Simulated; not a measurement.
Reactions of `C[Si]1(Br)CO1`.

Computed with an electronic-structure code on PBE0-D4/def2-TZVP structures; ΔE is electronic, products minus reactants. CBS: MP2 limit from def2 TZ/QZ plus the TZ coupled-cluster correction, frozen cores. This one scheme is used for every species, atoms too. For atomizations the MP2-based limit and the directly extrapolated one differ by several kJ/mol either way, and by 10 to 25 for some Ge, Se and Sn compounds, so smaller differences from it don't rank the levels. Functionals use def2-TZVPP. Open shells (•) are unrestricted, without spin–orbit coupling. Spin–orbit coupling would lower the free atoms: a little for C, O, Si; clearly for Br. For Br, Se outer-core shells are correlated without core-valence functions, so the limit isn't a true one: a few kJ/mol of doubt a bond, and 10 to 20 or more in all where bonds break to atoms. Scalar relativity is left out up to krypton. Each species was taken in one conformer, which may not be the lowest.

| reaction | PBE0-D4 (eV) | CCSD/CBS(def2) (eV) | CCSD(T)/CBS(def2) (eV) |
| --- | --- | --- | --- |
| `C[Si]1(Br)CO1` + H₂ → `C[SiH]1CO1` + HBr | 0.88 | 0.85 | 0.90 |
| `C[Si]1(Br)CO1` → Br• + 2 C• + 5 H• + O• + Si• | 39.06 | 38.37 | 39.03 |
| `C[Si]1(Br)CO1` + H₂Se → `C[Si]1([SeH])CO1` + HBr | 0.30 | 0.33 | 0.31 |
| `C[Si]1(Br)CO1` + H₂ → `Br[SiH]1CO1` + CH₄ | -0.11 | -0.15 | -0.11 |

Largest T1 diagnostic: 0.013, for `C[SiH]1CO1`.

Wall times of runs on species here (2 to 11 atoms): PBE0-D4/def2-TZVPP single point (8 runs), 0.05 to 16 s each; CCSD(T)/def2-TZVPP single point (8 runs), 0.1 s to 7 min each. They ran on 2 to 4 threads of various AMD EPYC, Arm Neoverse and Intel Xeon processors (where recorded). Some hosts were shared, and the program was a development build.
